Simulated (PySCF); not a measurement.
PySCF was given this input:
```python
from pyscf import gto, scf, dft

mol = gto.M(
    atom='''
C     1.31352899    0.25622584   -0.02192716
C     0.02590858    0.37408297   -0.01022305
H     1.83787885   -0.70392499   -0.00249333
H     1.97053843    1.11335976   -0.05223491
C    -1.20640148   -0.39885089    0.02447718
H    -1.00835162   -1.47840810    0.05083729
H    -1.78896803   -0.13645457    0.90819127
H    -1.80931420   -0.18331958   -0.85826214
''',
    basis='def2-svpd',
    spin=1,
    verbose=4,
)

mf = dft.UKS(mol)
mf.xc = 'revpbe'
mf.kernel()
```

What is the computed <S^2> (REVPBE/def2-SVPD run with PySCF)?

0.758

What is the computed nuclear repulsion energy (REVPBE/def2-SVPD)?

64.2729 Eh

What Mulliken (on the basis functions themselves) charges in atom order does REVPBE/def2-SVPD give?

C1 0.06, C2 -0.29, H3 -0.21, H4 -0.07, C5 0.50, H6 0.02, H7 -0.01, H8 -0.01

The basis has diffuse functions, which make Mulliken charges unreliable: the positive methyl carbon and the negative hydrogens on C1 shouldn't be read as real bond polarity.

These values belong to the state on which the SCF converged, which isn't shown to be the lowest.
